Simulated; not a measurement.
Someone proposes this structure and relaxes it. CH10Si3 (intended: SMILES C[SiH]([SiH3])[SiH3]), torsions set: H5-C1-Si2-Si3 = -60 deg, Si4-Si2-Si3-H9 = 180 deg, Si3-Si2-Si4-H12 = 120 deg.

```xyz
14

C      0.7287     1.1704    -1.2811
Si     0.5355    -0.2735    -0.1151
Si     0.2870     0.4849     1.9690
Si    -1.2735    -1.4495    -0.6849
H     -0.1738     1.8130    -1.2255
H      1.6222     1.7609    -0.9925
H      0.8522     0.7944    -2.3175
H      1.7269    -1.1316    -0.1902
H      1.4761     1.2608     2.3506
H     -0.9043     1.3441     2.0317
H      0.1221    -0.6535     2.8847
H     -1.9068    -0.8300    -1.8583
H     -2.2199    -1.4645     0.4401
H     -0.8723    -2.8259    -1.0110
```
Charge 0, spin multiplicity 1.

### Question
Describe the outcome of relaxing it with PBE0/def2-TZVP, restricted.

### Answer
After 33 energy evaluations the energy has fallen by 6.61 kcal/mol and the intended bonds are there. The end point (Cs): minimum. The set torsions now read -61, 178, -178°.

Final geometry:
```xyz
14

C      0.6290     1.3508    -1.2780
Si     0.5338    -0.1954    -0.2052
Si     0.4437     0.3510     2.0723
Si    -1.3263    -1.5079    -0.7630
H     -0.2544     1.9772    -1.1369
H      1.5107     1.9431    -1.0233
H      0.6917     1.0834    -2.3351
H      1.7538    -1.0302    -0.4200
H      1.6367     1.1444     2.4806
H     -0.7708     1.1631     2.3630
H      0.3916    -0.8812     2.9053
H     -1.2867    -1.9108    -2.1967
H     -2.5860    -0.7471    -0.5332
H     -1.3667    -2.7404     0.0703
```

Bonds are judged by distance (1.2 times the sum of covalent radii, 1.32 for bridging hydrogen, 1.5 where pieces are held stiffly; atoms across a flat four-ring of two O, N, S or halogen bridges, and doubly bridged s-block atoms, are not joined).
